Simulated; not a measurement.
Computed with an electronic-structure code on PBE0-D4/def2-TZVP structures; ΔE is electronic, products minus reactants. CBS: MP2 limit from def2 TZ/QZ plus the TZ coupled-cluster correction, frozen cores. This one scheme is used for every species. Functionals use def2-TZVPP. B3LYP here is the variant with VWN-RPA as its local correlation; programs differ in this. For Se outer-core shells are correlated without core-valence functions, which leaves a few kJ/mol of doubt a bond. Scalar relativity is left out up to krypton. One conformer a species, not always the lowest.

`[SeH][SiH]1[CH2][AlH]1` + PH₃ → `P[SeH]` + `[CH2]1[AlH][SiH2]1`  (ligand exchange at the Se–Si bond)

`[SeH][SiH]1[CH2][AlH]1`:

```xyz
9

Se    1.978   -0.257    1.949
Si   -0.034    0.106    0.928
C    -0.545   -0.764   -0.683
Al   -0.906    1.140   -0.967
H     2.753    0.384    0.880
H    -1.029   -0.177    1.998
H    -1.129   -1.683   -0.700
H     0.339   -0.894   -1.331
H    -1.427    2.145   -2.074
```

PH₃:

Cartesian coordinates in Å:
```
P 0.542 0.157 0.137
H -0.369 1.020 -0.526
H -0.417 -0.238 1.106
H 0.245 -0.939 -0.716
```

`P[SeH]`:

```xyz
5

P    -0.725   -0.394   -0.238
Se    1.130    0.815    0.226
H    -1.122   -0.611    1.107
H    -0.081   -1.656   -0.329
H     0.796    1.845   -0.765
```

`[CH2]1[AlH][SiH2]1`:

Z-matrix (Å, degrees):
```
C
Si 1 1.924
Al 1 1.951 2 73.8
H 1 1.089 2 119.6 3 126.4
H 1 1.098 2 111.0 3 -105.5
H 2 1.489 1 112.6 3 -109.3
H 2 1.489 1 117.3 3 122.4
H 3 1.581 1 142.0 2 178.7
```

```tsv
level	ΔE (kJ/mol)	difference from CCSD(T)/CBS
PBE-D4	54.0	-2.4
r2SCAN-D4	56.2	-0.2
PBE0-D4	54.5	-1.9
B3LYP-D4	52.3	-4.1
ωB97X-V	51.8	-4.6
ωB97M-V	53.6	-2.8
B2PLYP	53.9	-2.5
PBE	52.2	-4.2
r2SCAN	55.5	-0.9
PBE0	52.6	-3.8
B3LYP	49.5	-6.9
HF/def2-TZVPP	48.4	-8.0
MP2/def2-TZVPP	61.3	4.9
SCS-MP2/def2-TZVPP	57.2	0.8
CCSD/def2-TZVPP	55.9	-0.5
CCSD(T)/def2-TZVPP	57.6	1.2
HF/def2-QZVPP	47.7	-8.7
MP2/def2-QZVPP	60.3	3.9
SCS-MP2/def2-QZVPP	56.3	-0.1
HF/CBS(def2)	47.6	-8.8
MP2/CBS(def2)	60.1	3.7
CCSD/CBS(def2)	54.7	-1.7
CCSD(T)/CBS	56.4	0
```

Largest T1 diagnostic among the species: 0.013.

In def2-TZVPP, CCSD(T) changes the Hartree–Fock value by +9.2 kJ/mol (the triples alone add +1.7 kJ/mol) and MP2 changes it by +12.9 kJ/mol.

CCSD(T)/CBS has its own doubt, a few kJ/mol and more with outer-core shells, so smaller differences from it don't rank the levels.

Wall times of runs on species here (4 to 9 atoms): PBE0-D4/def2-TZVPP single point (4 runs), 0.65 to 3.1 s each on 2 to 4 threads; B3LYP-D4/def2-TZVPP single point (4 runs), 0.85 to 4.8 s each on 2 to 4 threads; B97M-V/def2-TZVPP single point (3 runs), 2.4 to 8.5 s each on 2 threads; CCSD(T)/def2-QZVPP single point, 10 s on 2 threads; CCSD(T)/def2-TZVPP single point (4 runs), 1 s to 1.7 min each on 2 to 4 threads; PBE0-D4/def2-TZVP vibrational analysis (3 runs), 8.5 to 74 s each on 2 threads. They ran on Arm Neoverse V1 or Intel Xeon Platinum 8259CL (where recorded). Some hosts were shared with other jobs. The program was a development build.
